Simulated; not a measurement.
Someone proposes this structure and relaxes it. [CH2]+, start shape: linear; pre-relaxed with frozen-core CCSD(T)/cc-pVTZ. The geometry shown is the pre-relaxed one.

```xyz
3

C      0.0000     0.0000     0.0000
H      0.0000     0.0000     1.0907
H      0.0000     0.0000    -1.0907
```
Charge +1, spin multiplicity 2.

### Question
What does the optimisation end at, by frozen-core full CI/cc-pVTZ, unrestricted as run?

### Answer
After 2 energy evaluations the energy has fallen by 0.00 kcal/mol and the intended bonds are there, in a shape that is linear. The end point (D∞h): first-order saddle, 820i cm⁻¹. The lowest imaginary mode moves mainly H2, H3. The symmetry of the start probably held the run here.
Displaced along the imaginary mode, the structure relaxes by a further 3.11 kcal/mol and now the bonds are those of the previous point, in a shape that is bent, 140° (now against before: sorted bond angles differing by up to 40°). The end point (C2v): minimum.

Final geometry:
Bond lengths (Å): C1–H2 1.095, C1–H3 1.095; angles (°): H2–C1–H3 140.3.

Full CI is exact only within this basis and frozen core, and gives the lowest state of the symmetry of its starting determinant. At the first point: This linear structure has bending modes that are not degenerate, as happens for one component of a Π or Δ state. At the first point: The multiplicity was held at 2; other spin states were not compared, and one may lie lower. Bonds are judged by distance (1.2 times the sum of covalent radii, 1.32 for bridging hydrogen, 1.5 where pieces are held stiffly; atoms across a flat four-ring of two O, N, S or halogen bridges, and doubly bridged s-block atoms, are not joined).
